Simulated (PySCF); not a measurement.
Computed IR spectrum (relative IR intensity) of a molecule C2H4BFO2. The structure is a stationary point at PBE-D3(BJ)/def2-SVP. Other conformers were not sampled. Computed with PBE-D3(BJ)/def2-SVP (PySCF 2.14.0). Harmonic, unscaled wavenumbers; measured fundamentals usually lie a few per cent lower.

```tsv
ν (cm⁻¹)	relative intensity
173	5.9
240	26
626	2.2
764	3.9
861	6.9
925	15
986	4.3
1080	19
1121	9.7
1130	40
1152	4.5
1238	2.2
1297	14
1373	8.4
1420	20
1494	100
2984	11
2995	2.8
3061	7.1
3719	9.8
```

Pick the molecule that these values belong to.
A) O=CB(O)CF
B) O[C@@H]1COB1F
C) FB1COCO1
D) CC(=O)OBF

B, O[C@@H]1COB1F
